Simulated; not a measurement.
Reaction (isomerisation): `CC1CCC(=O)O1` → `C=CC(=O)OCC`

Program: an electronic-structure code. Geometries: PBE0-D4/def2-TZVP. ΔE: electronic, gas phase. CCSD(T)/CBS adds triple-zeta CCSD(T) − MP2 to the extrapolated MP2 energy (def2 sets, frozen cores). DFT in def2-TZVPP. One conformer a species, not always the lowest.

`CC1CCC(=O)O1`:

```xyz
15

C    -1.477   -1.042    0.097
C    -0.469   -0.302   -0.752
C    -0.136    1.104   -0.243
C     1.075    0.859    0.638
C     1.683   -0.405    0.070
O     2.769   -0.856    0.267
O     0.783   -1.006   -0.737
H    -1.564   -2.079   -0.230
H    -2.458   -0.569    0.015
H    -1.182   -1.040    1.150
H    -0.796   -0.289   -1.794
H     0.129    1.753   -1.081
H    -0.979    1.557    0.279
H     1.814    1.659    0.642
H     0.808    0.658    1.680
```

`C=CC(=O)OCC`:

Cartesian coordinates in Å:
```
C 2.477 1.210 -1.403
C 1.621 0.214 -1.225
C 0.350 0.434 -0.500
O -0.009 1.481 -0.027
O -0.360 -0.701 -0.443
C -1.615 -0.631 0.245
C -1.437 -0.809 1.733
H 2.250 2.197 -1.016
H 3.412 1.067 -1.931
H 1.809 -0.787 -1.595
H -2.089 0.325 0.017
H -2.208 -1.439 -0.184
H -0.854 0.012 2.153
H -2.414 -0.819 2.222
H -0.934 -1.752 1.954
```

(1) Is it downhill or uphill in electronic energy at CCSD(T)/CBS, and by how much? (Estimate.)

(2) What do these levels give: ωB97M-V, SCS-MP2/def2-TZVPP, CCSD/def2-TZVPP, HF/def2-QZVPP, MP2/def2-QZVPP, HF/CBS(def2)? (Estimate.)

Largest T1 diagnostic among the species: 0.014.

Answers

(1) Computed: Uphill: ΔE = +18.3 kcal/mol.

(2) The calculation gave: ωB97M-V 19.5, SCS-MP2/def2-TZVPP 18.8, CCSD/def2-TZVPP 18.8, HF/def2-QZVPP 14.7, MP2/def2-QZVPP 20.6, HF/CBS(def2) 14.7 kcal/mol.

The D4 term adds +1.4 kcal/mol with B3LYP and +0.7 kcal/mol with PBE0; it sums over pairs of atoms, weighted by their polarisabilities, and B3LYP, whose exchange is more repulsive, gets the larger term. From PBE to PBE0 (25 % exact exchange), in def2-TZVPP and without D4, ΔE moves by +2.9 kcal/mol. In def2-TZVPP, CCSD(T) changes the Hartree–Fock value by +3.8 kcal/mol (the triples alone add −0.4 kcal/mol) and MP2 changes it by +6.0 kcal/mol.

B3LYP here is the variant with VWN-RPA as its local correlation; programs differ in this.

Wall-clock times of runs on species here (15 atoms): PBE0-D4/def2-TZVPP single point (2 runs), 2.4 to 2.9 s each on 2 to 8 threads, plus one NVIDIA H100 GPU for one of the runs; B97M-V/def2-TZVPP single point, 9 s on 8 threads; PBE0-D4/def2-TZVP relaxation (2 runs), 18 to 35 s each on 2 to 8 threads, plus one NVIDIA H100 GPU for one of the runs; CCSD(T)/def2-TZVPP single point (2 runs), 8.5 s to 8.8 min each on 2 to 8 threads, plus one NVIDIA H100 GPU for one of the runs. They ran on AMD EPYC 7R13 or Arm Neoverse V1. The hosts and some GPUs were shared, and the program was a development build.
